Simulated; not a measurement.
Computed with an electronic-structure code on PBE0-D4/def2-TZVP structures; ΔE is electronic, products minus reactants. CCSD(T)/CBS adds triple-zeta CCSD(T) − MP2 to the extrapolated MP2 energy (def2 sets, frozen cores). This one scheme is used for every species. Each species was taken in one conformer, which may not be the lowest.

Consider the ligand exchange at the Al–C bond: `C#CO[CH2][AlH][CH3]` + `O[SiH2]O` → `[CH3][AlH][O][SiH2]O` + `C#COC`.

`C#CO[CH2][AlH][CH3]`:

Cartesian coordinates in Å:
```
C -0.372 0.150 1.997
C -0.822 -0.840 1.455
O -1.161 -1.821 0.723
C -0.276 -1.686 -0.500
Al 0.763 0.039 -0.104
C 0.180 1.660 -1.031
H -0.110 0.946 2.655
H 0.292 -2.616 -0.536
H -0.972 -1.664 -1.340
H 2.270 -0.146 0.374
H -0.908 1.722 -1.116
H 0.528 2.568 -0.529
H 0.588 1.688 -2.048
```

`O[SiH2]O`:

Z-matrix (Å, degrees):
```
Si
O 1 1.642
O 1 1.642 2 113.5
H 1 1.481 2 111.5 3 116.9
H 1 1.481 2 103.8 3 -121.2
H 2 0.958 1 117.7 3 -66.0
H 3 0.958 1 117.7 2 -66.0
```

`[CH3][AlH][O][SiH2]O`:

Cartesian coordinates in Å:
```
C 2.396 0.252 1.030
Al 1.033 -0.734 0.062
O -0.528 -0.101 -0.064
Si -2.004 0.460 -0.408
O -2.539 -0.027 -1.884
H 2.105 1.288 1.218
H 2.593 -0.217 2.000
H 3.346 0.254 0.488
H 1.279 -2.146 -0.612
H -1.984 1.938 -0.491
H -2.930 -0.016 0.654
H -2.765 -0.951 -1.993
```

`C#COC`:

Cartesian coordinates in Å:
```
C 0.510 -0.451 -1.971
C 0.484 0.135 -0.925
O 0.476 0.787 0.190
C -0.354 0.218 1.210
H 0.542 -0.959 -2.904
H -1.392 0.187 0.872
H -0.257 0.871 2.074
H -0.010 -0.789 1.453
```

```csv
level,ΔE (kcal/mol)
CCSD/def2-TZVPP,-38.0
HF/def2-QZVPP,-46.2
```

Question: What does CCSD(T)/CBS give? (An estimate is asked.)

Answer: Computed: -35.8 kcal/mol. The listed levels differ from it by -2.2, -10.4 kcal/mol.

Largest T1 diagnostic among the species: 0.013.

The D4 term adds +1.7 kcal/mol with B3LYP and +0.9 kcal/mol with PBE0; it sums over pairs of atoms, weighted by their polarisabilities, and B3LYP, whose exchange is more repulsive, gets the larger term. In def2-TZVPP, CCSD(T) changes the Hartree–Fock value by +9.8 kcal/mol (the triples alone add +2.0 kcal/mol) and MP2 changes it by +9.5 kcal/mol.

B3LYP here is the variant with VWN-RPA as its local correlation; programs differ in this.

CCSD(T)/CBS has its own doubt, a few kJ/mol and more with outer-core shells, so smaller differences from it don't rank the levels.

Wall times of runs on species here (7 to 13 atoms): PBE0-D4/def2-TZVPP single point (4 runs), 0.9 to 4.7 s each on 2 to 4 threads; MP2/def2-QZVPP single point (3 runs), 4.9 to 40 s each on 4 threads; PBE0-D4/def2-TZVP relaxation (4 runs), 6 s to 2.5 min each on 2 to 4 threads; CCSD(T)/def2-QZVPP single point, 71 s on one NVIDIA H100 GPU, with 2 threads; PBE0-D4/def2-TZVP vibrational analysis (2 runs), 27 s to 2.3 min each on 4 threads; CCSD(T)/def2-TZVPP single point (4 runs), 11 s to 17 min each on 2 to 4 threads. They ran on Arm Neoverse V1 or Arm Neoverse V2 (where recorded). Some hosts and some GPUs were shared, and the program was a development build.
